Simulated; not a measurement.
All-electron atom: Sn2+ in [Kr] 4d10 5s1.5 5d0.5 (fractional occupations, a model configuration). Method: Dirac Kohn-Sham, BP86, spin-unpolarised, spherical densities, point nucleus; open shells fill j = l - 1/2 first; computed with a radial shooting solver on a logarithmic mesh with Libxc functionals.

Radial electron density D(r) = 4 pi r^2 rho(r):

| r (bohr) | D(r) (e/bohr) |
|---|---|
| 0.003872 | 14.74 |
| 0.005247 | 22.62 |
| 0.007055 | 32.77 |
| 0.009561 | 45.01 |
| 0.01285 | 56.51 |
| 0.01742 | 64.18 |
| 0.02361 | 64.45 |
| 0.03174 | 59.11 |
| 0.04302 | 56.63 |
| 0.05784 | 65.65 |
| 0.07839 | 80.06 |
| 0.1062 | 78.77 |
| 0.1428 | 62.05 |
| 0.1936 | 58.67 |
| 0.2603 | 67.78 |
| 0.3527 | 52.02 |
| 0.478 | 24.79 |
| 0.6427 | 21.47 |
| 0.871 | 22.62 |
| 1.171 | 13.44 |
| 1.587 | 5.119 |
| 2.134 | 1.831 |
| 2.892 | 0.6354 |
| 3.919 | 0.2218 |
| 5.269 | 0.08102 |
| 7.141 | 0.01550 |
| 9.601 | 0.001047 |

D(r) has 4 maxima, at r = 0.0204, 0.0898, 0.264, 0.779 bohr, and minima at 0.0404, 0.173, 0.570 bohr, inside which lie 2.04, 11.20, 28.98 electrons.

The calculation behind this took 0.15 s on one thread (processor not recorded).
